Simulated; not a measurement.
Program: an electronic-structure code. Geometries: PBE0-D4/def2-TZVP. ΔE: electronic, gas phase. CBS: MP2 limit from def2 TZ/QZ plus the TZ coupled-cluster correction, frozen cores. DFT in def2-TZVPP. One conformer a species, not always the lowest.

Reaction (substitution at a C–C bond): `C=CCS[SiH3]` + `CB(O)S` → `C=COB(C)S` + `CS[SiH3]`

```
         level  ΔE (kJ/mol)
       PBE0-D4         36.9
       ωB97X-V         34.3
           PBE         31.0
        r2SCAN         33.4
 HF/def2-TZVPP         28.6
MP2/def2-QZVPP         47.9
  HF/CBS(def2)         28.0
 MP2/CBS(def2)         49.1
```

Task: What does CCSD(T)/CBS give? (Estimate.)

Result: The calculation gave: +42.9 kJ/mol. The listed levels differ from it by -6.0, -8.6, -11.9, -9.5, -14.3, 5.0, -14.9, 6.2 kJ/mol.

Largest T1 diagnostic among the species: 0.013.

In def2-TZVPP, CCSD(T) changes the Hartree–Fock value by +11.8 kJ/mol (the triples alone add +1.1 kJ/mol) and MP2 changes it by +18.0 kJ/mol. The D4 term adds +6.0 kJ/mol with B3LYP and +3.2 kJ/mol with PBE0; it sums over pairs of atoms, weighted by their polarisabilities, and B3LYP, whose exchange is more repulsive, gets the larger term.

B3LYP here is the variant with VWN-RPA as its local correlation; programs differ in this.

CCSD(T)/CBS has its own doubt, a few kJ/mol and more with outer-core shells, so smaller differences from it don't rank the levels.

Wall-clock times of runs on species here (9 to 13 atoms): PBE0-D4/def2-TZVPP single point (4 runs), 1.2 to 3.4 s each; CCSD(T)/def2-TZVPP single point (4 runs), 16 s to 6.3 min each. They ran on 2 to 4 threads of Arm Neoverse V2 or Intel Xeon Platinum 8375C (where recorded). Some hosts were shared, so the times are rough. The program was a development build.
